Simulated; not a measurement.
Ge3+, configuration [Ar] 3d10 4s1.

Method: scalar-relativistic Kohn-Sham, LDA (Slater exchange, Perdew-Wang correlation), spin-polarised, spherical densities, finite nucleus; open shells are filled with parallel spins first; Fermi nuclear charge, rms radius 4.0742 fm; computed with a radial shooting solver on a logarithmic mesh with Libxc functionals.

Energy parts (eV):
part                       energy
total                  -56973.814
kinetic                 57985.467
electron-nucleus      -136414.018
Hartree                 23513.900
exchange-correlation    -2059.163

Orbitals (lengths in bohr, moments of r in powers of bohr; r(max) is where P^2 peaks):
1s up: occ. 1; eigenvalue (eV) -10975.80; r(max) 0.03077
1s down: occ. 1; eigenvalue (eV) -10975.70; r(max) 0.03077
2s up: occ. 1; eigenvalue (eV) -1403.594; r(max) 0.1763
2s down: occ. 1; eigenvalue (eV) -1403.547; r(max) 0.1763
2p up: occ. 3; eigenvalue (eV) -1232.284; r(max) 0.1412
2p down: occ. 3; eigenvalue (eV) -1232.232; r(max) 0.1412
3s up: occ. 1; eigenvalue (eV) -201.9120; r(max) 0.5430
3s down: occ. 1; eigenvalue (eV) -201.7987; r(max) 0.5430
3p up: occ. 3; eigenvalue (eV) -149.5555; r(max) 0.5431
3p down: occ. 3; eigenvalue (eV) -149.4153; r(max) 0.5430
3d up: occ. 5; eigenvalue (eV) -63.5654; r(max) 0.5015
3d down: occ. 5; eigenvalue (eV) -63.2992; r(max) 0.5010
4s up: occ. 1; eigenvalue (eV) -41.5395; r(max) 1.619
4s down: occ. 0; eigenvalue (eV) -39.9635; r(max) 1.610

The highest occupied level is 4s up at -41.539 eV. Summed over all electrons, <r^2> = 14.69 bohr^2, which gives a Langevin (diamagnetic) susceptibility term of -11.6 x 10^-6 cm^3/mol. The density falls to 0.001 e/bohr^3 at r = 3.03 bohr. The spin density at the nucleus is 25.00 e/bohr^3 (1s 0.15, 2s 0.06, 3s -0.16, 4s 24.95). The electron density at the nucleus is 3.192e+04 e/bohr^3 (large components only). For comparison, the ionisation energy in NIST's Atomic Spectra Database is 45.716 eV (measured). In exact Kohn-Sham theory the highest level is minus the ionisation energy, but local and semilocal functionals leave it too shallow, through self-interaction and a potential that decays too fast; potentials with the right tail come closer. Spin moment in Bohr magnetons: 1.

Cost: the calculation behind this needed 0.14 s (wall time) on one thread (processor not recorded).
